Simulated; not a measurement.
```yaml
crystal:
  periodic: [false, false, false]
  atoms:
    - {symbol: C, position_ang: [1.306972, 1.394146, 0.939903]}
    - {symbol: O, position_ang: [0.484419, -0.160033, 0.846098]}
    - {symbol: In, position_ang: [-1.041352, -0.751374, -0.984851]}
    - {symbol: S, position_ang: [-2.338031, -3.386369, -1.104599]}
    - {symbol: Cl, position_ang: [-1.467399, 1.323650, -2.961551]}
    - {symbol: H, position_ang: [1.074640, 1.955376, 2.167247]}
    - {symbol: H, position_ang: [2.658464, 1.217594, 0.800953]}
    - {symbol: H, position_ang: [0.901396, 2.291136, -0.014710]}
    - {symbol: H, position_ang: [-1.579122, -3.884140, 0.311510]}
basis:
  gaussian: {orbitals: def2-mTZVP, point_charges: [{charge: 1.00, position_ang: [6.062, -0.453, -0.174]}]}
total_charge: -4
magnetization: {spin_polarized: true, initial_magnetization: 0}
hamiltonian: {xc: {name: B2GP-PLYP}}
```

```sh
$ dft run in.yaml --threads 4 --pin off --events-out ev --progress --plain --max-ram 10444MiB
```

Output, abridged:

```
Functional definition: B2GP-PLYP
1343 factors; integrals over basis functions are off by at most 1.0e-3 eV
mean field evaluation 1: about -31588.6972 eV, gradient 9.1e1 eV
mean field evaluation 2: about -31589.1517 eV, gradient 9.0e1 eV
mean field evaluation 4: about -31614.7279 eV, gradient 6.5e1 eV
mean field evaluation 8: about -31636.0534 eV, gradient 2.8e0 eV
mean field evaluation 16: about -31636.2849 eV, gradient 9.4e-2 eV
mean field evaluation 32: about -31636.5180 eV, gradient 2.6e0 eV
mean field evaluation 64: about -31636.9922 eV, gradient 8.3e-2 eV
mean field -31636.99327366 eV, -1162.6380584828 hartree, gradient 8.1e-6 eV, S^2 0.993714; 6 other end points of the search recorded, 0 dependent functions left out
16 core orbitals not correlated: weight in the atoms' cores, before any rotation towards them, 1.000 or more for the frozen orbitals, at most 0.000 for the correlated occupied ones
reference -31636.99342338 eV, -1162.6380639849 hartree; 22, 22 occupied and 97, 97 virtual orbitals, 1343 factors
second order -25.74597666 eV of doubles, -0.00000000 eV of singles
Total energy: -31646.26197498 eV, -1162.9786769737 hartree
```

(1) What is wrong with this run?

## Answers

(1) The charge is far from anything that the molecule holds. The calculation finished and met its thresholds. The result belongs to that input, not to the molecule as meant.
